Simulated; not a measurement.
Results of a calculation; reference values are marked as such.
All-electron atom: Fe2+ in [Ne] 3s2 3p5 3d6 4s1 (not the ground configuration). Code: a radial shooting solver on a logarithmic mesh with Libxc functionals. Model: scalar-relativistic Kohn-Sham, OLYP, spin-polarised, spherical densities, finite nucleus; open shells are filled with parallel spins first; Fermi nuclear charge, rms radius 3.7377 fm.

Local quantities along the radius. ELF = 1/(1 + alpha^2) is the electron localisation function; alpha = (tau - tau_W)/tau_unif compares the Pauli kinetic energy density with that of the uniform gas (summed over spins). tau is taken from the large components.

```
   r/bohr * ELF (the largest magnitude, 1, reaches the edge; | marks zero)
 0.002219 |                                                      *
 0.002889 |                                                      *
 0.003793 |                                                      *
 0.004978 |                                                      *
 0.006482 |                                                      *
 0.008508 |                                                      *
  0.01117 |                                                      *
  0.01454 |                                                      *
  0.01909 |                                                      *
  0.02485 |                                                      *
  0.03262 |                                                     *
  0.04282 |                                                   *
  0.05576 |                                         *
  0.07319 |                     *
   0.0953 |              *
   0.1251 |                        *
   0.1642 |                                       *
   0.2138 |                                            *
   0.2806 |                                     *
   0.3683 |             *
   0.4796 |             *
   0.6296 |                                    *
   0.8198 |                                         *
    1.076 |                                   *
    1.412 |                  *
    1.839 |          *
    2.414 |                *
    3.169 |                           *
    4.126 |                               *
    5.416 |                        *
    7.052 |     *
```

On this mesh the ELF has minima near r = 0.095, 0.42, 1.8 bohr, which separate the shells, and maxima near 0.21 (0.83), 0.82 (0.77), 4.1 (0.59).

The run behind this took 0.18 s of wall time on one thread (processor not recorded).
